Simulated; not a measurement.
Pu65+, configuration [Ar] 3d8 4s1 4d2 (not the ground configuration). All-electron calculation, scalar-relativistic Kohn-Sham, SCAN, spin-unpolarised, spherical densities, finite nucleus; meta-GGA in the generalised Kohn-Sham scheme; Fermi nuclear charge, rms radius 5.8948 fm. Program: a radial shooting solver on a logarithmic mesh with Libxc functionals.

Unscreened Slater integrals over Kohn-Sham orbitals (hartree).

integral,value
"F0(4d,4d)",3.2099
"F2(4d,4d)",1.6234
"F4(4d,4d)",1.1097
"F0(4d,4s)",3.2343
"G2(4d,4s)",1.5951
"F0(4d,3d)",4.0711
"F2(4d,3d)",1.2810
"F4(4d,3d)",0.65832
"G0(4d,3d)",0.39882
"G2(4d,3d)",0.52410
"G4(4d,3d)",0.41798
"F0(4d,3p)",3.9620
"F2(4d,3p)",1.2778
"G1(4d,3p)",0.31710
"G3(4d,3p)",0.33537
"F0(4s,4s)",3.2708
"F0(4s,3d)",4.0715
"G2(4s,3d)",0.40750
"F0(4s,3p)",3.9989
"G1(4s,3p)",0.42204
"F0(3d,3d)",7.0009
"F2(3d,3d)",3.6040
"F4(3d,3d)",2.3279
"F0(3d,3p)",6.5466
"F2(3d,3p)",3.1459
"G1(3d,3p)",3.3959
"G3(3d,3p)",2.2626
"F0(3p,3p)",6.2908
"F2(3p,3p)",3.1322

Derived for the open shells (J is the average intra-shell exchange parameter used in DFT+U). 3d: Racah B = F2/49 - 5 F4/441 = 0.04716 hartree, C = 35 F4/441 = 0.1848 hartree, C/B = 3.92, F4/F2 = 0.646, J = (F2 + F4)/14 = 0.4237 hartree. 4d: Racah B = F2/49 - 5 F4/441 = 0.02055 hartree, C = 35 F4/441 = 0.08807 hartree, C/B = 4.29, F4/F2 = 0.684, J = (F2 + F4)/14 = 0.1952 hartree.

Run time: the calculation behind this took 0.1 s of wall time on one thread (processor not recorded).
